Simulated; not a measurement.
`CN(C)B(F)F` + `CCO` → `CCOB(F)F` + `CNC`  (ligand exchange at a B–N bond)

Computed with an electronic-structure code on PBE0-D4/def2-TZVP structures; ΔE is electronic, products minus reactants. CCSD(T)/CBS adds triple-zeta CCSD(T) − MP2 to the extrapolated MP2 energy (def2 sets, frozen cores). DFT in def2-TZVPP. Each species was taken in one conformer, which may not be the lowest.

`CN(C)B(F)F`:

Z-matrix (Å, degrees):
```
C
N 1 1.443
H 1 1.089 2 110.3
H 1 1.096 2 110.8 3 -120.2
H 1 1.096 2 110.8 3 120.2
C 2 1.443 1 114.7 3 -179.9
B 2 1.392 1 122.6 3 0.0
H 6 1.089 2 110.3 1 180.0
H 6 1.096 2 110.8 1 -59.8
H 6 1.096 2 110.8 1 59.8
F 7 1.333 2 121.6 1 -180.0
F 7 1.333 2 121.6 1 0.0
```

`CCO`:

```xyz
9

C     0.286   -0.699    0.513
C    -0.473    0.477   -0.063
O     0.308    1.255   -0.946
H    -0.333   -1.248    1.228
H     1.189   -0.360    1.025
H     0.582   -1.400   -0.273
H    -0.777    1.158    0.735
H    -1.391    0.129   -0.558
H     0.608    0.688   -1.661
```

`CCOB(F)F`:

Cartesian coordinates in Å:
```
C -0.795 -0.359 1.141
C -0.331 -0.682 -0.258
O -0.113 0.511 -1.009
B 1.089 1.093 -1.078
F 2.167 0.595 -0.482
F 1.230 2.211 -1.768
H -1.018 -1.280 1.683
H -1.698 0.253 1.115
H -0.024 0.182 1.694
H -1.092 -1.244 -0.801
H 0.584 -1.281 -0.237
```

`CNC`:

```xyz
10

C    -0.600    0.124    1.042
N     0.567    0.364    0.225
C     0.523   -0.341   -1.035
H    -0.546    0.721    1.954
H    -0.626   -0.929    1.338
H    -1.556    0.347    0.537
H     0.670    1.357    0.059
H     0.557   -1.419   -0.850
H     1.395   -0.083   -1.638
H    -0.384   -0.139   -1.632
```

| level | ΔE (kJ/mol) |
| --- | --- |
| B2PLYP | -12.0 |
| BLYP | -12.6 |
| r2SCANh | -11.0 |
| r2SCAN0 | -11.1 |
| LC-ωPBE | -8.5 |
| MP2/def2-TZVPP | -9.2 |
| SCS-MP2/def2-TZVPP | -11.4 |
| CCSD(T)/def2-TZVPP | -10.7 |

(1) What does CCSD(T)/CBS give? (Best estimate.)

(2) What do rigid-rotor, harmonic-oscillator terms from PBE0-D4/def2-TZVP frequencies (298.15 K, 1 bar) make of the CCSD(T)/CBS value? (An estimate is asked.)

Largest T1 diagnostic among the species: 0.012.

## Answers

(1) The calculation gave: -9.5 kJ/mol. The listed levels differ from it by -2.5, -3.1, -1.5, -1.6, 1.0, 0.3, -1.9, -1.2 kJ/mol.

(2) Computed: ΔZPE = +1.1 kJ/mol, ΔH = -8.8 kJ/mol, ΔS = 14 J/(mol·K), ΔG = -12.9 kJ/mol. Modes under 50 cm⁻¹ make the entropy rough.

In def2-TZVPP, CCSD(T) changes the Hartree–Fock value by +11.4 kJ/mol (the triples alone add +1.2 kJ/mol) and MP2 changes it by +12.9 kJ/mol. At CCSD(T), def2-SVP lies −6.7 kJ/mol from the extrapolated value and def2-TZVPP −1.2 kJ/mol. Leaving LDA and LC-ωPBE aside and taking each functional with its dispersion term where it has one, the values, not all of them listed here, spread over 8.3 kJ/mol, from B97M-V to PBE-D4. LDA lies +6.0 kJ/mol from PBE without D4.

CCSD(T)/CBS has its own doubt, a few kJ/mol and more with outer-core shells, so smaller differences from it don't rank the levels.

Wall times of runs on species here (9 to 12 atoms): PBE-D4/def2-TZVPP single point (4 runs), 1.8 to 4 s each; PBE0-D4/def2-TZVPP single point (4 runs), 1.8 to 4.5 s each; CCSD(T)/def2-SVP single point (4 runs), 1.4 to 14 s each; B97M-V/def2-TZVPP single point (4 runs), 5.5 to 15 s each; PBE0-D4/def2-TZVP vibrational analysis (4 runs), 63 s to 4.2 min each; CCSD(T)/def2-TZVPP single point (4 runs), 26 s to 6.7 min each. They ran on 2 to 4 threads of Arm Neoverse N1 or Arm Neoverse V1 (where recorded). Some hosts were shared, and the program was a development build.
